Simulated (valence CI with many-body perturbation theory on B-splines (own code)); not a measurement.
## Rf81+: calculated level list

Level of theory: valence CI with perturbative core correlation (CI+MBPT): five valence electrons over a frozen Dirac-Fock core [Ar], a basis of 7 s, 7 p, 8 d, 6 f, 4 g, 1 h functions for each j, with the one-electron correlation potential Σ1 (screened to all orders), the two-electron term Σ2, the three-electron term Σ3, Breit, model QED; selected single and double excitations, second order for the rest (own B-spline code, finite nucleus).

No measured spectrum was set against this ion. As an estimate, large intervals hold to a few tenths of a per cent, small ones and those within an open d or f shell to about a per cent. The list stops below the first excitations out of the core. Only levels of the ground parity were solved; by the run's estimate the other parity begins above the list, which can be wrong where configurations are misplaced.

Levels 1 to 9 of 9, with energies above the lowest level, (3d3/2^4 3d5/2) J=5/2. "Leading %" is the weight of the configuration and term that name the level; weights of strongly mixed levels are sums over their largest components and can fall short. In the jj column 3d3/2^4 stands for four electrons in 3d with j = 3/2. Lifetimes count E1, E2, E3, M1 and M2 decay at the calculated energies, and are blank where another channel may lead or the interval is too uncertain; long ones can be off by a factor of two.

| No. | Configuration | Term | J | E (Ry) | Leading % | Lifetime | g | Leading jj |
| --- | --- | --- | --- | --- | --- | --- | --- | --- |
| 1 | 3d5 | 2D | 5/2 | 0.000 | 29 |  | 1.197 | 3d3/2^4 3d5/2 (100 %) |
| 2 | 3d5 | 6S | 5/2 | 24.534 | 27 | 1.87 ns | 1.290 | 3d3/2^3 3d5/2^2 (100 %) |
| 3 | 3d5 | 2H | 11/2 | 25.576 | 48 |  | 1.070 | 3d3/2^3 3d5/2^2 (100 %) |
| 4 | 3d5 | 4G | 7/2 | 25.648 | 29 | 4.60 ns | 1.148 | 3d3/2^3 3d5/2^2 (100 %) |
| 5 | 3d5 | 4D | 3/2 | 26.027 | 36 | 2.21 ns | 1.079 | 3d3/2^3 3d5/2^2 (100 %) |
| 6 | 3d5 | 2G | 9/2 | 26.414 | 39 | 6.95 μs | 1.109 | 3d3/2^3 3d5/2^2 (100 %) |
| 7 | 3d5 | 2D | 5/2 | 26.992 | 44 | 306 ns | 1.104 | 3d3/2^3 3d5/2^2 (100 %) |
| 8 | 3d5 | 2F | 7/2 | 27.425 | 38 | 69.6 ns | 1.041 | 3d3/2^3 3d5/2^2 (100 %) |
| 9 | 3d5 | 2S | 1/2 | 27.769 | 38 | 1.91 μs | 1.655 | 3d3/2^3 3d5/2^2 (99 %) |

The ionisation energy to 3d4 3P_0 of the next ion comes out as 11179 eV (NIST: 11180 ± 160 eV (theoretical)). All 9 levels together are meant to be complete up to 29.337 Ry.

Time and hardware: the calculation behind this took 76 s of wall time on one thread of Arm Neoverse V1. The host was shared, so the time is rough.
